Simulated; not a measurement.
The same path of BClH2 + BrH (6 atoms, charge 0, multiplicity 1) was run twice with different band settings. Lost on the way: B1–H2, Br5–H6. Made: B1–Br5, H2–H6.

These are results of an electronic-structure code, RKS PBE-D4/def2-SVP, not measurements.

Relaxed end points:

```xyz
6
Properties=species:S:1:pos:R:3
B 0.010 0.252 -0.100
H 0.204 0.766 0.979
H 0.902 -0.047 -0.863
Cl -1.646 0.224 -0.711
Br 0.290 -2.278 1.106
H -0.757 -1.978 2.043
```

```xyz
6
Properties=species:S:1:pos:R:3
B 0.002 -0.693 -0.613
H -0.492 0.392 2.365
H 1.029 -0.057 -0.570
Cl -1.505 0.110 -0.984
Br 0.063 -2.571 -0.282
H -0.094 -0.242 2.539
```

Common settings: movable images 7; climbing image yes; optimiser quadratic models (default); start path through a guess of the saddle point; force threshold 0.05 eV/Å; iteration limit 60; end points relaxed.

| run | spring |
| --- | --- |
| 1 | 5.0 eV/Å² |
| 2 | 2.0 to 10.0 eV/Å², energy-weighted |

Q: What does each run give, and how far can it be trusted?

A: Run 1: converged after 15 iterations, highest image 0.272 eV above the first end. A vibrational analysis at the climbing image gives one clearly imaginary mode, 439i cm⁻¹: a first-order saddle point.
Run 2: converged after 11 iterations, highest image 0.272 eV above the first end. Another band between the same ends (7 images) ends at a top of the same energy, where a vibrational analysis finds 1 clearly imaginary mode.
The orbitals stay closed-shell, which can raise the energy where a bond breaks towards radicals; this wasn't checked here.

Wall-clock times: PBE-D4/def2-SVP relaxation (2 runs, 6 atoms), 31 to 59 s each; PBE-D4/def2-SVP vibrational analysis, 47 s; PBE-D4/def2-SVP path search (2 runs, 6 atoms), 2.5 to 3.4 min each. They ran on one thread of Intel Xeon Platinum 8259CL (Skylake/Cascade Lake). Each time covers all that its run computed. The hosts were shared with other jobs. The program was a development build.
